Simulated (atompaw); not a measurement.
## Scattering properties, PAW (atompaw) potential for nobelium

* Element: nobelium (No)
* Generator: atompaw 4.2.0.5
* Type: PAW
* Functional: LDA (PW92)
* Relativity: scalar-relativistic
* Frozen core: [Xe] 4f14 5d10
* Valence charge: 24
* Reference configuration: 5f13 6s2 6p6 6d1 7s2 7p0
* Partial waves: 6s (bound): rc 2.10 bohr; 7s (bound): rc 2.40 bohr; 6p (bound): rc 2.40 bohr; 7p (bound, empty): rc 2.40 bohr; 6d (bound): rc 2.40 bohr; 6d channel at 0.35 Ry: rc 2.40 bohr; 5f (bound): rc 2.40 bohr; 5f channel at 0.85 Ry: rc 1.10 bohr
* Local potential: troulliermartins scheme with l = 4 at 1 Ry, radius 2.30 bohr
* Core correction: smooth core density matched at 1.90 bohr
* Augmentation charge: sinc compensation charge, radius 2.35 bohr; PAW radius 2.40 bohr; waves and projectors: custom rrkj gramschmidtortho

The phase is arctan(r·u′/u) with u = r·R(r), unwrapped; energies in Ry, scanned from -7 to 5 Ry. A pole is an energy at which the radial function vanishes at the test radius. The pseudo phase is shifted by a multiple of π to meet the all-electron one at the reference energy, and phase errors are pseudo minus all-electron; the curves can meet again beyond the range given. Levels narrower than the energy grid can be missing from the lists of poles.

Problem. For each channel, where are the poles, and over which energies does the pseudopotential scatter like the atom?

Solution.

| channel | radius (bohr) | reference energy (Ry) | poles, all-electron | poles, pseudo | unbroken range about the reference energy with phases within 0.05 rad | phase error 1 Ry above the reference energy (rad) |
| --- | --- | --- | --- | --- | --- | --- |
| s | 2.42 | -0.39 | -4.97, 4.26 | -4.97, 2.78 | below 1.4 | -0.037 |
| p | 2.42 | -0.09 | -1.69 | -1.69 | below 2.1 | +0.002 |
| d | 2.42 | -0.12 | 1.74 | 1.74 | below 4.4 | -0.000 |
| f | 2.42 | -0.82 | -0.72 | -0.72 | below 2.5 | +0.000 |

Phases in the s channel:

```
E (Ry)  all-electron  pseudo
 -7.00         1.384   1.382
 -6.76         1.377   1.375
 -6.52         1.369   1.367
 -6.28         1.359   1.357
 -6.04         1.346   1.343
 -5.80         1.325   1.322
 -5.56         1.283   1.280
 -5.32         1.135   1.130
 -5.08        -1.309  -1.309
 -4.84        -1.653  -1.654
 -4.60        -1.712  -1.713
 -4.36        -1.740  -1.742
 -4.12        -1.759  -1.761
 -3.88        -1.774  -1.776
 -3.64        -1.788  -1.791
 -3.40        -1.802  -1.805
 -3.16        -1.817  -1.819
 -2.92        -1.832  -1.835
 -2.68        -1.849  -1.851
 -2.44        -1.868  -1.871
 -2.20        -1.889  -1.892
 -1.96        -1.915  -1.918
 -1.72        -1.946  -1.948
 -1.48        -1.983  -1.986
 -1.24        -2.031  -2.033
 -1.00        -2.092  -2.094
 -0.76        -2.175  -2.176
 -0.52        -2.292  -2.292
 -0.28        -2.462  -2.462
 -0.04        -2.715  -2.718
  0.20        -3.068  -3.081
  0.44        -3.470  -3.498
  0.68        -3.813  -3.852
  0.92        -4.056  -4.100
  1.16        -4.219  -4.266
  1.40        -4.331  -4.381
  1.64        -4.412  -4.466
  1.88        -4.472  -4.531
  2.12        -4.519  -4.585
  2.36        -4.556  -4.633
  2.60        -4.587  -4.678
  2.84        -4.612  -4.725
  3.08        -4.634  -4.780
  3.32        -4.654  -4.857
  3.56        -4.671  -4.994
  3.80        -4.686  -5.363
  4.04        -4.700  -6.614
  4.28        -4.714  -7.350
  4.52        -4.726  -7.556
  4.76        -4.738  -7.648
  5.00        -4.750  -7.701
```

Run time: the atompaw run behind this took 11 s (wall time) on one thread (processor not recorded).
